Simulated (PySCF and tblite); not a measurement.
## Conformer ensemble of C₄H₇F₃O, numbered as in [CH3:1][O:2][CH2:3][CH2:4][C:5]([F:6])([F:7])[F:8]

Conformers came from 90 starts (ETKDG and KDG, MMFF94s, GFN2-xTB); geometries are PBE0-D3(BJ)/def2-SVP. Free energies are PBE0-D3(BJ)/def2-TZVP single points with GFN2-xTB rigid-rotor and vibrational terms (modes under about 100 cm⁻¹ blended into free rotors). Symmetry numbers and mirror images are counted. Conformers within 4 kcal/mol (GFN2-xTB free energy) were kept, 7 at most. GIAO shieldings: PBE0/pcSseg-1. Couplings: B3LYP/pcSseg-1 with pcJ-1 on H, F (gas phase; spin-dipole term only for pairs with B, N, F, Si or P). Couplings are for ¹⁹F, ¹H; a prime marks the second kind of pair between the same two sets of atoms. Shifts are against TMS (¹H), TMS (¹³C), CFCl3 (¹⁹F) at the same level. Programs: PySCF with density fitting and tblite.

Torsions listed: C1–O2–C3–C4, O2–C3–C4–C5. Of a mirror pair one member is shown.

| conformer | shape | symmetry | E(GFN2) kcal/mol | E(DFT) kcal/mol | G(298.15 K) kcal/mol | weight % | dipole D |
| --- | --- | --- | --- | --- | --- | --- | --- |
| 1 | -179°, -179° | Cs | 0.10 | 0.00 | 0.00 | 60.3 | 2.19 |
| 2 | -176°, 69° | C1 (pair) | 1.02 | 0.75 | 0.46 | 27.7 | 2.95 |
| 3 | 76°, 174° | C1 (pair) | 0.00 | 1.32 | 1.11 | 9.3 | 2.09 |
| 4 | -68°, -57° | C1 (pair) | 0.93 | 1.80 | 1.84 | 2.7 | 2.92 |

Weights (%) against temperature:

| T (K) | 1 | 2 | 3 | 4 | S(mix) cal/mol/K |
| --- | --- | --- | --- | --- | --- |
| 180 | 80.2 | 16.8 | 2.5 | 0.4 | 1.45 |
| 230 | 70.6 | 22.8 | 5.3 | 1.2 | 1.98 |
| 298.15 | 60.3 | 27.7 | 9.3 | 2.7 | 2.49 |
| 330 | 56.5 | 29.1 | 11.0 | 3.5 | 2.67 |
| 400 | 49.8 | 30.9 | 14.2 | 5.1 | 2.96 |

Averaged shifts at 298.15 K. ¹H: 3.33 (H1, 3H), 3.31 (H3, 2H), 2.07 (H4, 2H) ppm. ¹³C: 131.0 (C5), 67.2 (C3), 59.2 (C1), 36.9 (C4) ppm. ¹⁹F: -80.9 (F6/F7/F8) ppm.

Averaged couplings (Hz): ³J(H4,F6) 10.1, ²J(H1,H1) -11.5, ²J(H3,H3) -10.3, ³J(H3,H4) 6.4, ³J(H3,H4′) 10.6, ²J(H4,H4) -15.7. Computed couplings to fluorine can be off by tens of per cent at such levels.

Coordinates of conformer 1 (Å):

```xyz
15

C    -2.544   -0.333   -0.189
O    -1.398    0.435   -0.389
C    -0.319    0.034    0.396
C     0.842    0.960    0.094
C     2.088    0.631    0.866
F     3.081    1.471    0.564
F     2.520   -0.611    0.607
F     1.888    0.709    2.189
H    -2.376   -1.400   -0.435
H    -3.330    0.059   -0.850
H    -2.903   -0.277    0.858
H    -0.569    0.080    1.476
H    -0.033   -1.016    0.178
H     0.562    1.998    0.326
H     1.086    0.913   -0.977
```

Unscaled ¹⁹F shifts at such levels can be off by tens of ppm; differences between conformers or isomers are more reliable. Shifts are unscaled: against experiment ¹³C can be off by 15 ppm or more and ¹H by 0.8 ppm.

Timing: a run of the calculation behind this (15 atoms in its input) needed 10 min of wall time on one thread of Intel Xeon Platinum 8259CL. The host was shared with other jobs, which can slow a run.
